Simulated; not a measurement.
Reaction (formal exchange of groups at the Si–C bond): `C#CC[SiH2]F` + `C=COCC` → `C=CO[SiH2]F` + `C#CCCC`

Isolated molecules relaxed with PBE0-D4/def2-TZVP; ΔE leaves out vibrations. CBS: MP2 limit from def2 TZ/QZ plus the TZ coupled-cluster correction, frozen cores. Functionals use def2-TZVPP. B3LYP here is the variant with VWN-RPA as its local correlation; programs differ in this. One conformer a species, not always the lowest.

```json
{"level": "PBE-D4", "ΔE (kJ/mol)": "-108.1", "difference from CCSD(T)/CBS": "18.5"}
{"level": "r2SCAN-D4", "ΔE (kJ/mol)": "-116.6", "difference from CCSD(T)/CBS": "10.0"}
{"level": "PBE0-D4", "ΔE (kJ/mol)": "-114.4", "difference from CCSD(T)/CBS": "12.2"}
{"level": "B3LYP-D4", "ΔE (kJ/mol)": "-120.5", "difference from CCSD(T)/CBS": "6.1"}
{"level": "ωB97X-V", "ΔE (kJ/mol)": "-119.2", "difference from CCSD(T)/CBS": "7.4"}
{"level": "ωB97M-V", "ΔE (kJ/mol)": "-120.9", "difference from CCSD(T)/CBS": "5.7"}
{"level": "B2PLYP", "ΔE (kJ/mol)": "-124.9", "difference from CCSD(T)/CBS": "1.7"}
{"level": "PBE", "ΔE (kJ/mol)": "-108.9", "difference from CCSD(T)/CBS": "17.7"}
{"level": "r2SCAN", "ΔE (kJ/mol)": "-116.7", "difference from CCSD(T)/CBS": "9.9"}
{"level": "PBE0", "ΔE (kJ/mol)": "-115.1", "difference from CCSD(T)/CBS": "11.5"}
{"level": "B3LYP", "ΔE (kJ/mol)": "-121.9", "difference from CCSD(T)/CBS": "4.7"}
{"level": "HF/def2-TZVPP", "ΔE (kJ/mol)": "-136.6", "difference from CCSD(T)/CBS": "-10.0"}
{"level": "MP2/def2-TZVPP", "ΔE (kJ/mol)": "-128.5", "difference from CCSD(T)/CBS": "-1.9"}
{"level": "SCS-MP2/def2-TZVPP", "ΔE (kJ/mol)": "-130.0", "difference from CCSD(T)/CBS": "-3.4"}
{"level": "CCSD/def2-TZVPP", "ΔE (kJ/mol)": "-128.3", "difference from CCSD(T)/CBS": "-1.7"}
{"level": "CCSD(T)/def2-TZVPP", "ΔE (kJ/mol)": "-125.5", "difference from CCSD(T)/CBS": "1.1"}
{"level": "HF/def2-QZVPP", "ΔE (kJ/mol)": "-138.0", "difference from CCSD(T)/CBS": "-11.4"}
{"level": "MP2/def2-QZVPP", "ΔE (kJ/mol)": "-129.6", "difference from CCSD(T)/CBS": "-3.0"}
{"level": "SCS-MP2/def2-QZVPP", "ΔE (kJ/mol)": "-131.3", "difference from CCSD(T)/CBS": "-4.7"}
{"level": "HF/CBS(def2)", "ΔE (kJ/mol)": "-138.2", "difference from CCSD(T)/CBS": "-11.6"}
{"level": "MP2/CBS(def2)", "ΔE (kJ/mol)": "-129.5", "difference from CCSD(T)/CBS": "-2.9"}
{"level": "CCSD/CBS(def2)", "ΔE (kJ/mol)": "-129.4", "difference from CCSD(T)/CBS": "-2.8"}
{"level": "CCSD(T)/CBS", "ΔE (kJ/mol)": "-126.6", "difference from CCSD(T)/CBS": "0"}
```

Largest T1 diagnostic among the species: 0.012.

From PBE to PBE0 (25 % exact exchange), in def2-TZVPP and without D4, ΔE moves by −6.2 kJ/mol. In def2-TZVPP, CCSD(T) changes the Hartree–Fock value by +11.1 kJ/mol (the triples alone add +2.8 kJ/mol) and MP2 changes it by +8.1 kJ/mol.

CCSD(T)/CBS has its own doubt, a few kJ/mol and more with outer-core shells, so smaller differences from it don't rank the levels.

Wall-clock times of runs on species here (10 to 13 atoms): PBE-D4/def2-TZVPP single point (4 runs), 2 to 3 s each; B3LYP-D4/def2-TZVPP single point (4 runs), 3.3 to 4.6 s each; wB97X-V/def2-TZVPP single point (4 runs), 6 to 7.5 s each; wB97M-V/def2-TZVPP single point (4 runs), 8.5 to 11 s each; MP2/def2-QZVPP single point (4 runs), 17 to 27 s each; PBE0-D4/def2-TZVP vibrational analysis (3 runs), 1.8 to 2.7 min each. They ran on 4 threads of Arm Neoverse V1 or Intel Xeon Platinum 8175M (where recorded). Some hosts were shared, so the times are rough. The program was a development build.
